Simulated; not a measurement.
## Molecular dynamics of BF$_{3}$H$_{2}$

The input (input.yaml):

```yaml
crystal:
  periodic: [false, false, false]
  atoms:
    - { symbol: B, position_ang: [0.010249, -0.168927, 0.056504] }
    - { symbol: H, position_ang: [0.008408, 0.19646, 1.35483] }
    - { symbol: F, position_ang: [1.158711, 0.130459, -0.553877] }
    - { symbol: F, position_ang: [-1.158115, 0.073679, -0.541184] }
    - { symbol: F, position_ang: [0.051224, -1.728938, 0.556944] }
    - { symbol: H, position_ang: [0.035424, -0.905334, 1.357184] }
basis:
  gaussian: { orbitals: def2-SVP }
hamiltonian:
  xc: pbe
  dispersion: d4
md:
  timestep: 0.5
  n_steps: 200
  ensemble: nve
  temperature: 100.0
  initial_velocities: maxwell_boltzmann
  seed: 4092
```

Command:

```bash
$ dft run input.yaml --threads 1 --pin off --max-ram 2048MiB --backend cpu --events-out ev --progress --plain --runs-dir out
```

It starts at the highest image of a converged band, a first-order saddle point between two minima.

Output, in part (step lines, the closing report, with atoms numbered from 0):

```
md step     0: t =     0.00 fs  T =   100.0 K  F+E_penalty+E_count = -8846.14421508 eV  E_kin = 0.051704 eV  conserved = -8846.09251108 eV  (27 SCF iters)
md step     1: t =     0.50 fs  T =    99.2 K  F+E_penalty+E_count = -8846.14379983 eV  E_kin = 0.051291 eV  conserved = -8846.09250866 eV  (30 SCF iters)
md step     2: t =     1.00 fs  T =    96.9 K  F+E_penalty+E_count = -8846.14259606 eV  E_kin = 0.050094 eV  conserved = -8846.09250164 eV  (30 SCF iters)
md step     3: t =     1.50 fs  T =    93.3 K  F+E_penalty+E_count = -8846.14071545 eV  E_kin = 0.048225 eV  conserved = -8846.09249084 eV  (29 SCF iters)
md step     4: t =     2.00 fs  T =    88.7 K  F+E_penalty+E_count = -8846.13833019 eV  E_kin = 0.045852 eV  conserved = -8846.09247783 eV  (30 SCF iters)
md step     5: t =     2.50 fs  T =    83.5 K  F+E_penalty+E_count = -8846.13565239 eV  E_kin = 0.043189 eV  conserved = -8846.09246335 eV  (30 SCF iters)
md step     6: t =     3.00 fs  T =    78.3 K  F+E_penalty+E_count = -8846.13291340 eV  E_kin = 0.040464 eV  conserved = -8846.09244911 eV  (30 SCF iters)
md step     7: t =     3.50 fs  T =    73.3 K  F+E_penalty+E_count = -8846.13033971 eV  E_kin = 0.037903 eV  conserved = -8846.09243631 eV  (30 SCF iters)
[... lines left out ...]
Total energy: -8847.60362180 eV, -325.1434359801 hartree
Atom 0 at     0.008054    -0.710375    -0.310651 Å, force     0.392231     4.702786    -0.003038 eV/Å
Atom 1 at     0.090662     5.229961     5.955507 Å, force     0.037812     0.386858    -0.285140 eV/Å
Atom 2 at     1.119743     0.093430    -0.376774 Å, force    -0.879525    -1.486731    -0.106988 eV/Å
Atom 3 at    -1.134570     0.003068    -0.430561 Å, force     0.442842    -1.145728    -0.111582 eV/Å
Atom 4 at     0.057342    -1.939139     0.014650 Å, force     0.044459    -2.070282     0.221603 eV/Å
Atom 5 at     0.152105     5.858315     5.491950 Å, force    -0.037819    -0.386902     0.285145 eV/Å
Dipole moment:    -0.014828    -0.149305    -0.026091 e Å
```

The steps, from the saved trajectory:

| time (fs) | T (K) | potential energy less start (eV) | conserved less start (meV/atom) |
| --- | --- | --- | --- |
| 0 | 100 | 0.000 | 0.00 |
| 3 | 78 | 0.011 | 0.01 |
| 6 | 64 | 0.019 | 0.02 |
| 9 | 105 | -0.003 | 0.02 |
| 12 | 260 | -0.082 | 0.05 |
| 15 | 679 | -0.299 | 0.06 |
| 18 | 1468 | -0.707 | 0.02 |
| 21 | 2436 | -1.208 | -0.13 |
| 24 | 2870 | -1.433 | -0.15 |
| 27 | 2829 | -1.411 | 0.03 |
| 30 | 3080 | -1.541 | -0.12 |
| 33 | 2944 | -1.471 | -0.13 |
| 36 | 2283 | -1.129 | 0.01 |
| 39 | 1885 | -0.923 | 0.06 |
| 42 | 2053 | -1.010 | 0.03 |
| 45 | 2490 | -1.236 | -0.07 |
| 48 | 2740 | -1.365 | -0.06 |
| 51 | 2906 | -1.451 | 0.00 |
| 54 | 3172 | -1.589 | -0.13 |
| 57 | 2908 | -1.452 | -0.10 |
| 60 | 2222 | -1.097 | 0.01 |
| 63 | 1802 | -0.879 | 0.06 |
| 66 | 1964 | -0.964 | 0.03 |
| 69 | 2440 | -1.211 | -0.09 |
| 72 | 2613 | -1.300 | -0.09 |
| 75 | 2656 | -1.321 | 0.05 |
| 78 | 3140 | -1.573 | -0.16 |
| 81 | 3073 | -1.538 | -0.12 |
| 84 | 2442 | -1.211 | 0.01 |
| 87 | 1983 | -0.973 | 0.03 |
| 90 | 1930 | -0.946 | 0.02 |
| 93 | 2175 | -1.073 | -0.02 |
| 96 | 2482 | -1.232 | -0.03 |
| 99 | 2790 | -1.391 | -0.01 |

All steps were run. The conserved energy stayed within 0.2 meV per atom of its start (net change -0.021 meV per atom), so the integration is sound. The kinetic energy rose, since the run started high on the potential surface and went downhill. It ends in pieces (BF3 + H2), so much of that is their flight and rotation, not heat. A run of 0.1 ps of so small a system gives no equilibrium averages. The orbitals stay closed-shell, which can raise the energy where a bond breaks towards radicals; this wasn't checked here.

Between its relaxed ends the band would form B1–F5, H2–H6 and break B1–H2, F5–H6. These pairs go: B1–F5 1.64 → 1.27 Å, H2–H6 1.10 → 0.78 Å, B1–H2 1.35 → 8.63 Å, F5–H6 1.15 → 9.53 Å. In the last frame they stand as after the step (other bonds may differ from the relaxed reactants and products). It ends as BF3 + H2. Pairs count as bonded within 1.25 times the sum of covalent radii (0.12 Å more for H–H).

Last frame:

```xyz
6
Properties=species:S:1:pos:R:3
B 0.008 -0.710 -0.311
H 0.091 5.230 5.955
F 1.120 0.093 -0.377
F -1.135 0.003 -0.431
F 0.057 -1.939 0.015
H 0.152 5.858 5.492
```

Run time: 3 min on 1 thread of Arm Neoverse V2, with other jobs on the host, peak memory 0.1 GiB.
